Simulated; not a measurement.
Ideal-gas functions of `C/C=C/Br` at 800 K and 1 bar, from a frequency run at PBE0-D4/def2-TZVP.

Molar mass 120.98 g/mol, point group Cs (symmetry number 1), electronic degeneracy 1, moments of inertia 12.268, 298.314, 307.467 u Å². Harmonic wavenumbers (cm⁻¹, unscaled): 200, 224, 236, 360, 740, 774, 963, 968, 1063, 1114, 1245, 1316, 1404, 1469, 1477, 1711, 3041, 3099, 3132, 3177, 3216.

Use S(trans) = R[1.5 ln M + 2.5 ln T − 1.1517]; rotational temperatures θ = 24.2544 K / I; S(rot) = R[ln(√π/σ · √(T³/θAθBθC)) + 1.5]; for each mode x = 1.438777 ν̃/T, S = R[x/(eˣ − 1) − ln(1 − e⁻ˣ)] and H = RT x/(eˣ − 1); 1 cm⁻¹ = 0.0119627 kJ/mol; R = 8.31446 J/(mol·K).

**Question.** By hand: the entropy, in J/(mol·K).

**Answer.** Translation 189.2. Rotation: θ = 1.977, 0.0813, 0.0789 K, giving 118.8. Vibration, mode by mode: 16.86, 15.93, 15.50, 12.07, 6.53, 6.20, 4.71, 4.68, 4.09, 3.80, 3.16, 2.86, 2.52, 2.30, 2.27, 1.63, 0.23, 0.21, 0.20, 0.18, 0.17, in all 106.1. Electronic 0.0. Sum 414.1 J/(mol·K).

**Question.** By hand: H − E and G − E in kJ/mol, counted from the electronic energy.

**Answer.** Zero-point energy ½ × 30929 × 0.0119627 = 185.0; thermal vibration 45.7; translation, rotation and pV give 4 RT = 26.6. H − E = 257.3 kJ/mol, and G − E = 257.3 − 800 × 414.1/1000 = -74.0 kJ/mol.

Vibration gives 26 % of the entropy.

Wall-clock times of runs on this molecule (9 atoms): PBE0-D4/def2-TZVP relaxation, 14 s; PBE0-D4/def2-TZVP vibrational analysis, 90 s. They ran on 4 threads of Arm Neoverse V1. The hosts were shared, so the times are rough. The program was a development build.
